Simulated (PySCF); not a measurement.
Choosing a molecule for a target property.

Each SMILES stands for a single optimised conformer of the isolated species, non-relativistic unless stated. Electronic properties by PySCF.

Dipoles, sizes and rotational constants follow the conformer. The torsions of the flexible species, by atom-mapped SMILES:
- `[SiH3:1][CH2:2][c:3]1[cH:4][cH:5][cH:6][cH:7][n:8]1`: Si1–C2–C3–C4 89°
- `[O:1]=[C:2]([OH:3])[C@@H:4]1[CH2:5][O:6]1`: O1–C2–C4–C5 -136°, H–O3–C2–O1 0°
- `[CH3:1][C:2](=[O:3])[O:4][CH:5]=[O:6]`: C1–C2–O4–C5 155°, C2–O4–C5–O6 -21°
- `[OH:1][SiH2:2][CH:3]([F:4])[F:5]`: O1–Si2–C3–F4 -51°, H–O1–Si2–C3 45°

The conformers of `COCCOC(=O)OCF` aren't listed.

Problem. Wanted: lowest singlet excitation below 5 eV (TDDFT PBE0/def2-SVPD) and static isotropic polarisability above 90 au (PBE0/def2-SVPD), at PBE0-D3(BJ)/def2-SVP geometries. Which candidate meets both?
A. `O(CCOC)C(OCF)=O`
B. `n1c(C[SiH3])cccc1`
C. `[Mg]([CH3])[C]#C`
D. `Clc1ncsn1`

Solution. B. Computed values:
| species | lowest singlet excitation | static isotropic polarisability |
| --- | --- | --- |
| n1c(C[SiH3])cccc1 | 4.87 eV | 104.5 au |
| Clc1ncsn1 | 5.22 eV | 66.4 au |
| [Mg]([CH3])[C]#C | 5.52 eV | 60.0 au |
| O(CCOC)C(OCF)=O | 7.05 eV | 79.1 au |

Problem. Wanted: HOMO–LUMO gap below 7 eV (PBE0/def2-SVPD) and dipole moment above 2.3 D (PBE0/def2-SVPD), at PBE0-D3(BJ)/def2-SVP geometries. Which candidate meets both?
A. `C#[C][Mg][CH3]`
B. `CC(=O)OC=O`
C. `O=C(O)[C@@H]1CO1`
D. `Clc1ncsn1`

Solution. D. Computed values:
```csv
species,HOMO–LUMO gap,dipole moment
Clc1ncsn1,6.23 eV,2.79 D
C#[C][Mg][CH3],6.83 eV,0.46 D
CC(=O)OC=O,7.10 eV,3.94 D
O=C(O)[C@@H]1CO1,7.71 eV,1.83 D
```

Problem. Wanted: smallest rotational constant below 2.2 GHz (PBE0-D3(BJ)/def2-SVP) and lowest triplet excitation (Tamm–Dancoff) below 4 eV (TDA PBE0/def2-SVPD), at PBE0-D3(BJ)/def2-SVP geometries. Which candidate meets both?
A. `Clc1ncsn1`
B. `[SiH3]Cc1ccccn1`
C. `C#[C][Mg][CH3]`
D. `C1[C@H](O1)C(O)=O`

Solution. A. Computed values:
```csv
species,smallest rotational constant,lowest triplet excitation (Tamm–Dancoff)
[SiH3]Cc1ccccn1,0.929 GHz,4.10 eV
Clc1ncsn1,1.357 GHz,3.90 eV
C#[C][Mg][CH3],2.025 GHz,4.59 eV
C1[C@H](O1)C(O)=O,2.461 GHz,5.08 eV
```

Problem. Wanted: vertical ionisation energy below 10 eV (ΔSCF PBE0/def2-SVPD) and HOMO energy above -7.5 eV (PBE0/def2-SVPD), at PBE0-D3(BJ)/def2-SVP geometries. Which candidate meets both?
A. `O[SiH2]C(F)F`
B. `COCCOC(=O)OCF`
C. `C([SiH3])c1ccccn1`
D. `Clc1ncsn1`
E. `O=C(O)[C@@H]1CO1`

Solution. C. Computed values:
| species | vertical ionisation energy | HOMO energy |
| --- | --- | --- |
| C([SiH3])c1ccccn1 | 8.93 eV | -7.20 eV |
| COCCOC(=O)OCF | 9.94 eV | -7.79 eV |
| Clc1ncsn1 | 10.16 eV | -8.10 eV |
| O=C(O)[C@@H]1CO1 | 10.50 eV | -8.30 eV |
| O[SiH2]C(F)F | 10.86 eV | -8.62 eV |

Wall time of the runs: PBE0-D3(BJ)/def2-SVP geometry optimisation (4 runs, 7 to 17 atoms), 11 to 70 s each; TDDFT PBE0/def2-SVPD (7 runs, 7 to 19 atoms), 11 s to 7.5 min each. They ran on one thread of Arm Neoverse V1 (where recorded). The times give a sense of scale, and aren't a controlled comparison. Some hosts were shared, so the times are rough.
